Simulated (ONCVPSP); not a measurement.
u(r) = r·R(r): atom against pseudo-atom (americium)

Columns: radius, all-electron u(r) and pseudo u(r) of the 6p shell (level -31.73 eV) of americium in the configuration [Xe] 4f14 5d10 5f6 6s2 6p6 6d1 7s1; PBEsol, scalar-relativistic, ONCV scheme, ONCVPSP 4.0.1.

```csv
r (bohr),all-electron,pseudo
0.163,0.0072,0.0223
0.325,0.1807,0.0839
0.488,-0.3954,0.1787
0.650,-0.4196,0.3014
0.813,-0.0525,0.4442
0.975,0.3599,0.5848
1.138,0.6674,0.7065
1.300,0.8406,0.8011
1.463,0.9053,0.8629
1.625,0.8944,0.8761
1.788,0.8373,0.8345
1.950,0.7566,0.7565
2.113,0.6661,0.6660
2.275,0.5762,0.5761
2.438,0.4910,0.4910
2.600,0.4144,0.4144
2.763,0.3465,0.3465
2.925,0.2881,0.2881
3.088,0.2380,0.2379
3.250,0.1959,0.1959
3.413,0.1605,0.1605
3.575,0.1312,0.1312
3.738,0.1068,0.1068
3.900,0.0868,0.0868
4.063,0.0703,0.0703
4.225,0.0569,0.0569
```

Task: How many radial nodes do the two functions have?

Result: The all-electron 6p function has n − l − 1 = 4 (the table is too coarse to show those close to the nucleus); the pseudo-wave has 0, since the states of the same l below it are removed with the core.

Task: At about which radius was the pseudo-wave matched?

Result: 2.00 bohr, where the columns begin to agree (steps of 0.16 bohr).

Task: Is the pseudo-wave norm-conserving?

Result: Yes: the ONCV scheme keeps the norm inside the radius equal to the all-electron one, which fixes the energy derivative of the logarithmic derivative at the level.

Timing: the ONCVPSP run behind this took 8.9 s of wall time on one thread (processor not recorded).
